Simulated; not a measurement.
Frontier orbitals of C3H6BF (`C=C(F)BC`).

Total charge 0; spin multiplicity 1. The structure was optimised at the PBE0-D4/def2-TZVP level. It is one conformer, not always the lowest. Basis def2-TZVPP.

```csv
functional,HOMO (eV),LUMO (eV),gap (eV)
PBE,-6.75,-2.93,3.82
revPBE,-6.67,-2.82,3.85
PBE0,-7.94,-1.98,5.96
B3LYP,-7.72,-2.19,5.53
HSE06 (plane-wave form),-7.53,-2.37,5.16
ωB97M-V,-10.17,0.05,10.22
```

From PBE to PBE0 the HOMO moves by −1.19 eV and the LUMO by +0.94 eV, and with ωB97M-V by −3.42 and +2.97 eV, so the gap grows from 3.82 to 10.22 eV with exact exchange. A positive LUMO is unbound and depends on the basis.

B3LYP here is the variant with VWN-RPA as its local correlation; programs differ in this.

Wall time of a run on this molecule: PBE0-D4/def2-TZVP vibrational analysis, 59 s. It ran on 4 threads of Intel Xeon 6975P-C. Shared host; development build.
